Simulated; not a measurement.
A made-up structure of CH5BOSi, singlet:

O1  (0.162, 2.163, -1.280)
B2  (0.505, 1.158, -0.508)
C3  (0.824, 0.044, 0.248)
Si4  (-0.452, -1.266, 0.388)
H5  (-0.287, 2.899, -0.852)
H6  (-0.674, 1.696, -1.433)
H7  (-1.659, -0.841, -0.379)
H8  (0.001, -2.576, -0.160)
H9  (-0.873, -1.511, 1.797)
(Å)

It is relaxed with PBE-D4/def2-SVP and then PBE0-D4/def2-TZVP. Atoms count as bonded within 1.22 times the sum of their covalent radii (H–H: 0.88 Å). The end point is not checked to be a true minimum.

(1) Does its bonding change? (A judgement: the text doesn't fix the answer.)

Results:

(1) Computed: No: no bond forms or breaks.

Where it ends: The first stage lowers the energy by 1.58 eV in 11 steps. It ends as CH₅BOSi ([OH2][B][C][SiH3]):
```
9
angstrom
O 0.3633 2.5121 -1.2596
B 0.0934 1.1773 -0.6996
C -0.2320 0.0224 -0.1909
Si -0.6074 -1.5877 0.5022
H 0.2372 3.2363 -0.6279
H -0.1160 2.6978 -2.0813
H -1.9620 -2.0772 0.1033
H 0.3595 -2.6445 0.0789
H -0.5889 -1.5707 1.9959
```

Labels in which every atom is bracketed show which atoms are joined, not bond orders.

For scale, one of the runs: PBE0-D4/def2-TZVP relaxation, 160 basis functions, launched by `dft run in.yaml --threads 2 --pin off --events-out ev --progress --plain --max-ram 4352MiB`. Hardware: 2 CPU threads of an Arm Neoverse V2, shared host. Wall time about 22 s.
